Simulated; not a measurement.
Rh II, configuration [Kr] 4d8.

All-electron calculation, Dirac Kohn-Sham, PBE, spin-unpolarised, spherical densities, finite nucleus; open shells are shared between the two j in proportion to 2j + 1; Fermi nuclear charge, rms radius 4.4945 fm. Program: a radial shooting solver on a logarithmic mesh with Libxc functionals.

Energy parts (eV):
total: -130197.418
kinetic: 135730.478
electron-nucleus: -314867.784
Hartree: 52712.502
exchange-correlation: -3772.614

Orbitals (lengths in bohr, moments of r in powers of bohr; <r^-3> diverges for s and p1/2):
orbital  occ.  eigenvalue (eV)  <r^-3>
1s1/2       2        -23033.08       -
2s1/2       2        -3344.913       -
2p1/2       2        -3097.547       -
2p3/2       4        -2952.927    3021
3s1/2       2        -603.9975       -
3p1/2       2        -507.1702       -
3p3/2       4        -482.2923   527.7
3d3/2       4        -310.8745   79.61
3d5/2       6        -305.9686   75.34
4s1/2       2         -90.1344       -
4p1/2       2         -60.7911       -
4p3/2       4         -56.9051   82.38
4d3/2     3.2         -13.8257   6.740
4d5/2     4.8         -13.4240   6.284

The highest occupied level is 4d5/2 at -13.424 eV. For comparison, the ionisation energy in NIST's Atomic Spectra Database is 18.080 eV (semi-empirical). In exact Kohn-Sham theory the highest level is minus the ionisation energy, but local and semilocal functionals leave it too shallow, through self-interaction and a potential that decays too fast; potentials with the right tail come closer. The electron density at the nucleus is 1.21e+05 e/bohr^3. Summed over all electrons, <r^2> = 36.90 bohr^2, which gives a Langevin (diamagnetic) susceptibility term of -29.2 x 10^-6 cm^3/mol. The density falls to 0.001 e/bohr^3 at r = 3.75 bohr.

Beside tabulated values, note that spin-unpolarised runs miss the spin-polarisation part of the exchange energy of open shells.

The calculation behind this needed 0.11 s (wall time) on one thread (processor not recorded).
